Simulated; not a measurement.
A made-up structure of CH₃BClF, closed shell:

F1  (0.421, 0.446, -1.489)
C2  (-0.052, 0.525, -0.220)
B3  (0.114, -0.704, 0.172)
Cl4  (-0.444, -0.728, 1.747)
H5  (-1.188, 0.825, -0.144)
H6  (0.549, 1.258, 0.477)
H7  (0.599, -1.622, -0.542)
(Å)

It is relaxed with PBE-D4/def2-SVP and then PBE0-D4/def2-TZVP. Atoms count as bonded within 1.22 times the sum of their covalent radii (H–H: 0.88 Å). The end point is not checked to be a true minimum.

(1) Does its bonding change? (A judgement: the text doesn't fix the answer.)

Answers

(1) The calculation gives: No: no bond forms or breaks.

Where it ends: The first stage lowers the energy by 2.56 eV in 7 steps. It ends as CH₃BClF ([F][CH2][BH][Cl]):
```xyz
7
angstrom
F 0.3976 0.7219 -1.6151
C -0.0450 0.6210 -0.3074
B 0.1019 -0.8147 0.2834
Cl -0.4208 -1.0759 1.9254
H -1.0956 0.9414 -0.2695
H 0.5129 1.3425 0.3058
H 0.5490 -1.7360 -0.3226
```

Labels in which every atom is bracketed show which atoms are joined, not bond orders.

For scale, one of the runs: PBE0-D4/def2-TZVP relaxation, 148 basis functions, launched by `dft run in.yaml --threads 2 --pin off --events-out ev --progress --plain --max-ram 4352MiB`. The run took about 18 s on 2 CPU threads of an Arm Neoverse V2 (shared host).
